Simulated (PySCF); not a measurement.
# NMR parameters of (HZn-mu-OMe)2

(HZn-mu-OMe)2, C2H8O2Zn2.

Geometry:
```csv
atom,x (Å),y (Å),z (Å)
Zn1,0.980,0.044,1.114
H2,2.015,0.108,2.255
O3,0.878,-0.493,-0.751
C4,1.874,-0.933,-1.622
Zn5,-0.993,-0.099,-1.089
H6,-2.020,-0.170,-2.237
O7,-0.900,0.404,0.785
C8,-1.872,0.954,1.620
H9,1.461,-1.601,-2.399
H10,2.656,-1.500,-1.085
H11,2.373,-0.093,-2.142
H12,-2.879,0.571,1.371
H13,-1.680,0.704,2.679
H14,-1.912,2.058,1.543
```

GIAO calculations in PySCF on the PBE0-D3(BJ)/def2-SVP structure: isolated species, non-relativistic, equivalent atoms averaged; basis pcSseg-1 (pcSseg-2 on Zn).

Problem. Give the isotropic shieldings (ppm) with B3LYP, PBE, PBE0.

Solution. 
| atoms | environment | B3LYP | PBE | PBE0 |
| --- | --- | --- | --- | --- |
| Zn1/Zn5 | Zn bonded to 2 O, H | 1679 | 1632 | 1701 |
| O3/O7 | oxygen bonded to C, 2 Zn | 311.6 | 298.1 | 322.6 |
| C4/C8 | carbon bonded to O, 3 H | 121.2 | 120.6 | 127.3 |
| H2/H6 | hydrogen on a Zn bonded to 2 O | 27.35 | 27.00 | 27.28 |
| H9/H10/H11/H12/H13/H14 | hydrogen on a carbon bonded to O | 27.54 | 27.22 | 27.47 |
| HOMO–LUMO gap (eV) | – | 7.33 | 5.37 | 7.91 |

Problem. And the chemical shifts, against references computed in the same way?

Solution. 
| atoms | nucleus, reference | B3LYP | PBE | PBE0 |
| --- | --- | --- | --- | --- |
| O3/O7 | ¹⁷O, H2O | 22.5 | 36.5 | 11.9 |
| C4/C8 | ¹³C, TMS | 58.0 | 59.4 | 57.1 |
| H2/H6 | ¹H, TMS | 4.03 | 4.19 | 3.99 |
| H9/H10/H11/H12/H13/H14 | ¹H, TMS | 3.84 | 3.97 | 3.79 |

Problem. Which part of the shielding of Zn1/Zn5 depends on the functional?

Solution. Diamagnetic: B3LYP 2524, PBE 2525, PBE0 2525 ppm; paramagnetic: B3LYP -845, PBE -892, PBE0 -824 ppm. The diamagnetic part, set mainly by inner electrons, hardly moves; the paramagnetic part goes with low-lying magnetically allowed excitations and carries the spread.

Problem. What couplings does PBE/pcJ-1 (pcSseg-1 on Zn) (without the spin–dipole term) give?

Solution. ¹J(C4,H9) = 131.5, ¹J(O3,C4) = 20.4, ²J(H2,O3) = -17.4, ²J(H9,H10) = -9.9, ²J(O3,H9) = -5.0, ³J(O3,C8) = -5.2 Hz (averaged over equivalent pairs; isotopes ¹³C, ¹H, ¹⁷O).

Experimental scales use liquid or dissolved standards, which lie at an offset from isolated H2O (liquid H2O: subtract about 36 ppm).

Wall time of the runs with 14 atoms in the input: B3LYP/pcSseg-1 Zn:pcSseg-2 NMR shielding, 1.9 min; PBE/pcJ-1 Zn:pcSseg-1 indirect spin-spin coupling, 2.1 min; PBE/pcSseg-1 Zn:pcSseg-2 NMR shielding, 2.3 min; PBE0/pcSseg-1 Zn:pcSseg-2 NMR shielding, 2.3 min. They ran on one thread of Intel Xeon at 2.5 GHz. The times give a sense of scale, and aren't a controlled comparison. The hosts were shared with other jobs.
